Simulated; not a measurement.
The gradient vanishes at this geometry of GeH5Si.

```xyz
7

Si     1.3834    -0.0147     0.3476
Ge    -0.9652     0.0994     0.0366
H      2.1448     0.9186    -0.5278
H      1.9340    -1.3912     0.2090
H     -1.3846    -0.3171    -1.3866
H     -1.6643    -0.8327     1.0390
H     -1.4483     1.5377     0.2821
```
Charge 0, spin multiplicity 2.

Task: Is this stationary point a minimum or a saddle point for PBE0/def2-TZVP, unrestricted? Give the evidence from the Hessian.

Result: Minimum. Modes (cm⁻¹): 115, 358, 370, 389, 568, 594, 791, 879, 880, 915, 2125, 2152 (the lowest ones). At this point <S²> = 0.75.
